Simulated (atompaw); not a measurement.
Pseudopotential generation for bismuth: PAW (atompaw), LDA (PW92), scalar-relativistic.

atompaw 4.2.0.5 was run on this input:

```
Bi 83
LDA-PW scalarrelativistic loggrid 2001 logderivrange -4 5 226
6 6 5 4 0 0
6 0 1
6 1 4
0 0 0
c
c
c
c
c
v
c
c
c
c
v
c
c
v
c
2
2.65 2.50 1.95 1.50
y
0.9
n
y
1.5
n
y
3.05
n
custom rrkj gramschmidtortho besselshape
bessel
2.65
1.70
2.65
2.65
2.65
1.35
PWSCFOUT
UPFDX 0.0125d0 UPFXMIN -7.d0 UPFZMESH 83.d0
END
```

Command:

```bash
atompaw < Bi.input > Bi.log
```

Output (summary file):

```
Completed calculations for Bi (AE)

 Exchange-correlation type: LDA, Perdew-Wang correlation

 Radial integration grid is logarithmic
 r0 =   8.3003918E-05 h =   6.8893252E-03   n =      2001 rmax =   8.0000000E+01

 Scalar relativistic calculation

 AEatom converged in  38 iterations
   nz     =  83.00
   delta  =       9.174635491165E-14

 All Electron Orbital energies:
  n  l      occupancy      energy
  1  0      2.0000000E+00 -6.6604360E+03
  2  0      2.0000000E+00 -1.1968918E+03
  3  0      2.0000000E+00 -2.8898730E+02
  4  0      2.0000000E+00 -6.6372957E+01
  5  0      2.0000000E+00 -1.1742835E+01
  6  0      1.0000000E+00 -1.1609268E+00
  2  1      6.0000000E+00 -1.0240402E+03
  3  1      6.0000000E+00 -2.3962369E+02
  4  1      6.0000000E+00 -5.0198786E+01
  5  1      6.0000000E+00 -7.1797006E+00
  6  1      4.0000000E+00 -3.9864508E-01
  3  2      1.0000000E+01 -1.9002585E+02
  4  2      1.0000000E+01 -3.1726371E+01
  5  2      1.0000000E+01 -2.1167534E+00
  4  3      1.4000000E+01 -1.1370917E+01

 Total energy
   Total                    :   -43037.87404261573829

 ---
 Completed calculations for Bi (SC)

 Exchange-correlation type: LDA, Perdew-Wang correlation

 Radial integration grid is logarithmic
 r0 =   8.3003918E-05 h =   6.8893252E-03   n =      2001 rmax =   8.0000000E+01

 Scalar relativistic calculation

 SCatom converged in   6 iterations
   nz     =  83.00
   delta  =       4.901676426215E-16

 Valence Electron Orbital energies:
  n  l      occupancy      energy
   6  0      1.0000000E+00 -1.1609268E+00
   6  1      4.0000000E+00 -3.9864509E-01
   5  2      1.0000000E+01 -2.1167534E+00

 Total energy
   Total                    :   -43037.87404264180077
   Valence                  :     -882.49146133212560

 PAW parameters:
       lmax =            2
         rc =    2.6609144077934741
        irc =         1507
   rc_shape =    2.5009331039487299
    rc_vloc =    1.9515791281826309
    rc_core =    1.5020513915747680
   Vloc: truncated form - Vps(r)=A.sin(qr)/r for r<rc
   Projector type: RRKJ pseudization + Gram-Schmidt ortho.
   Bessel compensation charge shape zeroed at   2.5009E+00

 Number of basis functions     6
 No.   n  nodes  l      Energy         Cp coeff         Occ
  1    6    5    0   -0.1160927E+01  0.1000000E+01  0.1000000E+01
  2  999    6    0    0.9000000E+00 -0.2654368E+00  0.0000000E+00
  3    6    4    1   -0.3986451E+00  0.1000000E+01  0.4000000E+01
  4  999    5    1    0.1500000E+01  0.6236622E-01  0.0000000E+00
  5    5    2    2   -0.2116753E+01  0.1000000E+01  0.1000000E+02
  6  999    3    2    0.3050000E+01  0.1158203E+01  0.0000000E+00

 Eigenvalues of overlap operator (in the basis of projectors):
    1        1.78215047E-04
    2        9.39718569E-02
    3        9.42951009E-01
    4        1.56065915E+00
    5        3.32910674E+00
    6        2.66100162E+01

 Orbital leakage outside PAW augmentation regions
   orb  is_core?  %out_of_sphere
   1 0    T           0.00
   2 0    T           0.00
   3 0    T           0.00
   4 0    T           0.00
   5 0    T           0.00
   6 0    F          21.33
   2 1    T           0.00
   3 1    T           0.00
   4 1    T           0.00
   5 1    T           0.02
   6 1    F          54.55
   3 2    T           0.00
   4 2    T           0.00
   5 2    F           1.08
   4 3    T           0.00

 Summary of PAW energies
   Total valence energy     :   -882.49241317014628
   Smooth energy            :     10.87271895261220
   One center               :   -893.36513212275850
   Smooth kinetic           :     12.65239094639593
   Vloc energy              :      1.60583327719723
   Smooth exch-corr         :    -12.20248732963541
   One-center xc            :   -753.91330888303639
```

The run took about 9.8 s on one core of a shared server CPU.
